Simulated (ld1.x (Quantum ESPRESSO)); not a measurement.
**Am: ultrasoft pseudisation with PBEsol, scalar-relativistic reference atom.**

ld1.x (Quantum ESPRESSO) 7.5 input, shortened:

```
&input
   title='Am', zed=95., rel=1, dft='PBESOL', iswitch=3,
   config='[Rn] 5f6 6d1 7s2 7p0'
 /
 &inputp
   pseudotype=3, tm=.true., lloc=-1, rcloc=0.60,
   nlcc=.false.
 /
8
6S  1  0   2.00   0.00  1.75  1.90  0.0
7S  2  0   2.00   0.00  1.75  1.90  0.0
6P  2  1   6.00   0.00  2.60  3.05  0.0
7P  3  1   0.00   0.00  2.60  3.05  0.0
6D  3  2   1.00   0.00  2.25  2.45  0.0
6D  3  2   0.00   2.95  2.25  2.45  0.0
5F  4  3   6.00   0.00  0.45  0.45  0.0
5F  4  3   0.00   0.10  0.45  0.45  0.0
 &test
   configts(1)='5f6 6s2 6p6 6d1 7s2 7p0'
 /
```

(1) Does the generator finish with these settings?

Results:

(1) No. ld1.x (Quantum ESPRESSO) 7.5 stopped with "chargeps: negative rho": the pseudo-density turned negative during the self-consistent test, most likely because a state had been found with a wrong node count and its wave set to zero before. Before that it printed "Warning: n=4, l=3 expected 0 nodes, found 2".

Timing: the calculation behind this lasted 2 s of wall time on one thread (processor not recorded).
